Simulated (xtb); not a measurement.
xtb was given this input:
```
$ xtb mol.xyz --gfn 2 --uhf 1 --hess --json

# file mol.xyz
25

C      1.74632956    -1.06068855    -1.60790486
Si     1.22715392    -0.24679256    -0.06002972
C      2.11601532     1.43233999     0.16123853
C      1.62043061    -1.34603485     1.45499638
Si    -1.12279911     0.19036732    -0.02170789
C     -1.98472460    -0.72652537     1.42182627
C     -1.48800078     2.06070472     0.16845416
C     -1.93713040    -0.39644048    -1.64872544
H      1.93701080    -0.50855545    -2.51252301
H      1.65153745    -2.12259818    -1.75929420
H      3.18944539     1.29881857     0.25038051
H      1.77402214     1.95625688     1.04881870
H      1.93614493     2.07811143    -0.69193467
H      1.27319334    -0.89677933     2.38066784
H      2.68838985    -1.51419024     1.55062760
H      1.14346056    -2.31602590     1.36076740
H     -3.05746453    -0.55299665     1.41576845
H     -1.82640826    -1.79851035     1.35467695
H     -1.60653518    -0.40044136     2.38593932
H     -2.55603293     2.25951322     0.14234189
H     -1.10648657     2.44965117     1.10762296
H     -1.02925194     2.63273820    -0.63220977
H     -3.00722211    -0.20781728    -1.65083125
H     -1.79058570    -1.46140115    -1.79886569
H     -1.51170295     0.11404714    -2.50693647
```

Question: What dipole moment does GFN2-xTB in xtb 6.7.1 give?

Answer: 1.49 D

Question: What is the computed zero-point energy (GFN2-xTB)?

Answer: 130.6 kcal/mol

Question: Give the total energy at the level GFN2-xTB.

Answer: -24.8485 Eh

Question: Estimate the harmonic frequencies (imaginary ones negative) that GFN2-xTB returns for this input.

Answer: -20, 94, 94, 97, 110, 116, 127, 128, 131, 134, 157, 175, 178, 194, 199, 208, 229, 331, 536, 640, 659, 692, 717, 721, 746, 769, 778, 782, 787, 802, 819, 821, 839, 843, 845, 896, 1362, 1365, 1367, 1370, 1372, 1407, 1481, 1486, 1486, 1487, 1488, 1493, 1495, 1498, 1499, 1503, 3025, 3026, 3032, 3034, 3037, 3039, 3042, 3042, 3043, 3043, 3046, 3047, 3048, 3049, 3051, 3081, 3115 cm⁻¹
